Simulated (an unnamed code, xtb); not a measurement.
GFN2-xTB against PBE0-D3(BJ) for [CH(CH3)2]−, multiplicity 1. Each level is taken at its own relaxed geometries (xtb for GFN2-xTB; the unnamed code for the rest; where no basis is named, def2-TZVPD; correlated levels with the program's default frozen cores; DFT functionals carry a dispersion term only where D3 is named).

The structure compared is the lowest at PBE0-D3(BJ) among those that both levels reach and that pass the checks made (modes over 15 cm⁻¹, clear bonding, no singlet with degenerate open orbitals and, where defined, T1 under 0.022 for singlets or 0.03 for open shells and <S²> within 0.1 of the pure value). Its geometry at PBE0-D3(BJ):

```xyz
10

C      0.6145     0.0000     0.4944
H      1.6246     0.0000     0.0526
C     -0.1147     1.2319     0.0328
H     -0.3782     1.2413    -1.0718
H     -1.0824     1.3605     0.5440
H      0.4558     2.1515     0.2214
C     -0.1147    -1.2319     0.0328
H     -0.3782    -1.2413    -1.0718
H      0.4558    -2.1515     0.2214
H     -1.0824    -1.3605     0.5440
```
Charge -1, spin multiplicity 1.

```json
[
 {"quantity": "mean C–C bond (Å)", "GFN2-xTB": "1.528", "PBE0-D3(BJ)": "1.504", "MP2": "1.515", "GFN2-xTB − PBE0-D3(BJ)": "+0.024"},
 {"quantity": "mean C–H bond (Å)", "GFN2-xTB": "1.113", "PBE0-D3(BJ)": "1.111", "MP2": "1.108", "GFN2-xTB − PBE0-D3(BJ)": "+0.002"},
 {"quantity": "highest mode (cm⁻¹)", "GFN2-xTB": "2890", "PBE0-D3(BJ)": "3026", "MP2": "3061", "GFN2-xTB − PBE0-D3(BJ)": "-136"},
 {"quantity": "harmonic zero-point energy (kcal/mol)", "GFN2-xTB": "52.66", "PBE0-D3(BJ)": "53.75", "MP2": "54.54", "GFN2-xTB − PBE0-D3(BJ)": "-1.09"}
]
```

The ab initio and DFT runs are restricted. MP2 started from a stationary point reached with PBE0-D3(BJ)/def2-TZVPD. Only some starts were tried; other isomers or loose complexes may lie lower. Modes are matched by rank, not by symmetry. 

PBE0-D3(BJ) is itself an approximate functional, so these are differences between two approximations. Differences are taken before rounding.
Bonds are judged by distance (1.2 times the sum of covalent radii, 1.32 for bridging hydrogen, 1.5 where pieces are held stiffly; atoms across a flat four-ring of two O, N, S or halogen bridges, and doubly bridged s-block atoms, are not joined).
